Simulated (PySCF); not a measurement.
rhodium atom (Rh), quartet (core potentials on Rh).

PySCF was given this input:
```python
from pyscf import gto, scf, dft, solvent

mol = gto.M(
    atom='''
Rh    0.000000    0.000000    0.000000
''',
    basis='def2-svp',
    ecp={'Rh': 'def2-svp'},
    charge=0,
    spin=3,
    verbose=3,
)

mf = dft.UKS(mol)
mf.xc = 'b3lyp'
mf.kernel()
mf.analyze()
```

### Question
What does this run give for the <S^2>, HOMO energy?

### Answer

- <S^2>: 3.751
- HOMO energy: -5.20 eV

These values belong to the state on which the SCF converged, which isn't shown to be the lowest.
